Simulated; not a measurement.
Reactions of CH₇InOSi, SMILES `[OH][InH][CH2][SiH3]`.

Computed with an electronic-structure code on PBE0-D4/def2-TZVP structures; ΔE is electronic, products minus reactants. CCSD(T)/CBS adds triple-zeta CCSD(T) − MP2 to the extrapolated MP2 energy (def2 sets, frozen cores). This one scheme is used for every species. Double bonds are as drawn, so ΔE can hold a change between cis and trans. DFT in def2-TZVPP. Elements past krypton have def2 core potentials. For Ga, In, Sb outer-core shells are correlated without core-valence functions, which leaves a few kJ/mol of doubt a bond. Scalar relativity is left out up to krypton. Each species was taken in one conformer, which may not be the lowest.

| reaction | CCSD(T)/CBS(def2) (kcal/mol) |
| --- | --- |
| `[OH][InH][CH2][SiH3]` + `CCCCCCCC` → `[SiH3][CH2][InH2]` + `CCCCCCCCO` | 32.7 |
| `[OH][InH][CH2][SiH3]` + `C/C=N/C` → `C/C=N\[SiH3]` + `C[CH2][InH][OH]` | -4.4 |
| `[OH][InH][CH2][SiH3]` + `C[CH2][Al]([CH3])[F]` → `C[CH2][Al]([F])[SiH3]` + `C[CH2][InH][OH]` | ? |
| `[OH][InH][CH2][SiH3]` + `C[B-]1(Cl)OC(C(F)(F)F)=CC(C(F)(F)F)=[O+]1` → `[CH3][InH][CH2][SiH3]` + `O[B-]1(Cl)OC(C(F)(F)F)=CC(C(F)(F)F)=[O+]1` | -6.6 |
| `[OH][InH][CH2][SiH3]` + CH₃NH₂ → `C[NH][InH][OH]` + `C[SiH3]` | -4.0 |
| `[OH][InH][CH2][SiH3]` + `[SH][GaH2]` → `[SiH3]C[S][GaH2]` + `[OH][InH2]` | 14.1 |
| `[OH][InH][CH2][SiH3]` + `[OH][SbH][NH][SiH3]` → `[OH][InH][NH][SiH3]` + `[OH][SbH][CH2][SiH3]` | -2.4 |
| `[OH][InH][CH2][SiH3]` + `CC#CO` → `OC#C[SiH3]` + `C[CH2][InH][OH]` | ? |
| `[OH][InH][CH2][SiH3]` + `N[SiH2]F` → `F[SiH2]NC[SiH3]` + `[OH][InH2]` | 24.0 |
| `[OH][InH][CH2][SiH3]` + `C[C@@H]1O[C@H]1F` → `F[C@H]1O[C@H]1[SiH3]` + `C[CH2][InH][OH]` | ? |

Task: Fill in the missing values. (An estimate is asked.)

Result: Computed: `[OH][InH][CH2][SiH3]` + `C[CH2][Al]([CH3])[F]` → `C[CH2][Al]([F])[SiH3]` + `C[CH2][InH][OH]`: +15.5 kcal/mol; `[OH][InH][CH2][SiH3]` + `CC#CO` → `OC#C[SiH3]` + `C[CH2][InH][OH]`: -1.2 kcal/mol; `[OH][InH][CH2][SiH3]` + `C[C@@H]1O[C@H]1F` → `F[C@H]1O[C@H]1[SiH3]` + `C[CH2][InH][OH]`: +13.2 kcal/mol.

Largest T1 diagnostic: 0.017, for `[OH][InH2]`.

Wall-clock times of runs on species here (5 to 27 atoms): PBE0-D4/def2-TZVPP single point (27 runs), 0.7 to 18 s each on 2 to 11 threads, plus one NVIDIA H100 GPU for 4 of the runs; PBE0-D4/def2-TZVP relaxation (27 runs), 2.9 to 97 s each on 2 to 11 threads, plus one NVIDIA H100 GPU for 5 of the runs; PBE0-D4/def2-TZVP vibrational analysis (16 runs), 18 s to 3.3 min each on 2 to 4 threads; CCSD(T)/def2-TZVPP single point (27 runs), 3.9 s to 5.3 min each on 2 to 11 threads, plus one NVIDIA H100 GPU for 5 of the runs. They ran on various AMD EPYC, Arm Neoverse and Intel Xeon processors (where recorded). Some hosts and some GPUs were shared, and the program was a development build.
